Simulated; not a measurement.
The numbers below are computed, except where a source is named.
The mean radii <r> (bohr) of the occupied orbitals of an atom or ion are listed with their occupations. Level of theory: scalar-relativistic Kohn-Sham, SCAN, spin-polarised, spherical densities, finite nucleus; meta-GGA in the generalised Kohn-Sham scheme; Fermi nuclear charge, rms radius of each element as measured or else 0.836 A^(1/3) + 0.57 fm (a radial shooting solver on a logarithmic mesh with Libxc functionals).

orbital  occ.      <r>
1s up       1  0.01240
1s down     1  0.01240
2s up       1  0.05192
2s down     1  0.05192
2p up       3  0.04928
2p down     3  0.04928
3s up       1   0.1325
3s down     1   0.1325
3p up       3   0.1375
3p down     3   0.1374
3d up       5   0.1250
3d down     5   0.1250
4s up       1   0.2654
4s down     1   0.2654
4p up       3   0.2798
4p down     3   0.2799
4d up       1   0.2772

Name the element and its charge. Open shells, if any, are filled with parallel spins first.

Answer. Z = 98, californium, charge +61: Cf61+ in [Kr] 4d1. The 1s radius gives Z: for a bare nucleus <r> = (2 gamma + 1)/(2Z) with gamma = sqrt(1 - (Z/c)^2), 0.01223 bohr for Z = 98, and screening makes it slightly larger (0.01240 here). The occupations add up to 37, and the charge is Z minus that.

Run time: the calculation behind this took 0.17 s of wall time on one thread (processor not recorded).
